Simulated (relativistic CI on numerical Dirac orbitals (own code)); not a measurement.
U35+: q coefficients

Calculated at this level of theory: Dirac-Coulomb-Breit CI, KLI orbitals optimised for each configuration, derivatives by finite differences, unscaled Slater integrals, QED left out (own radial code, finite nucleus).

CI space (outside the closed core [Ar] 3d10): 4s2 4p6 4d10 4f11, 4s2 4p6 4d10 4f10 5s, 4s2 4p6 4d9 4f12, 4s2 4p6 4d10 4f9 5s2, 4s2 4p6 4d8 4f13, 4s2 4p5 4d10 4f12, 4s 4p6 4d10 4f12, 4s2 4p4 4d10 4f13. Levels of other configurations are missing.

With x = (α/α₀)² − 1 an excitation energy changes as ω = ω₀ + qx; K = 2q/ω₀ is the relative enhancement. Terms are leading LS components, so labels can repeat.

Lowest level 4s2 4p6 4d10 4f11 4I°_15/2.

| Level | ω₀ (cm⁻¹) | q (cm⁻¹) |
| --- | --- | --- |
| 4s2 4p6 4d10 4f11 2G°_9/2 | 35205.1 | -3339 |
| 4s2 4p6 4d10 4f11 2H°_11/2 | 46923.1 | 2780 |
| 4s2 4p6 4d10 4f11 2P°_3/2 | 55848.4 | -1824 |
| 4s2 4p6 4d10 4f11 4I°_13/2 | 85659.9 | 86310 |
| 4s2 4p6 4d10 4f11 2D°_5/2 | 94792.5 | 8756 |
| 4s2 4p6 4d10 4f11 2F°_7/2 | 114561.9 | 17410 |
| 4s2 4p6 4d10 4f11 2H°_9/2 | 117118.0 | 87720 |
| 4s2 4p6 4d10 4f11 4G°_11/2 | 126721.6 | 87040 |
| 4s2 4p6 4d10 4f11 4F°_7/2 | 130586.5 | 81680 |
| 4s2 4p6 4d10 4f11 4S°_3/2 | 134447.0 | 87060 |
| 4s2 4p6 4d10 4f11 2K°_15/2 | 140018.5 | 78700 |
| 4s2 4p6 4d10 4f11 4G°_9/2 | 150031.6 | 88550 |
| 4s2 4p6 4d10 4f11 2D°_5/2 | 159271.2 | 78350 |

At this charge energies of transitions that change n are usually good to better than 1 %, and those within a shell (Δn = 0) to a few per cent. Terms inside the open d or f shell come out too wide with unscaled integrals, by 10 to 20 % near the neutral atom and by less at high charge.

Task: Which transition from the lowest level has the largest |K|?

Result: 4s2 4p6 4d10 4f11 4I°_13/2 at 85659.9 cm⁻¹, K = 2.02.
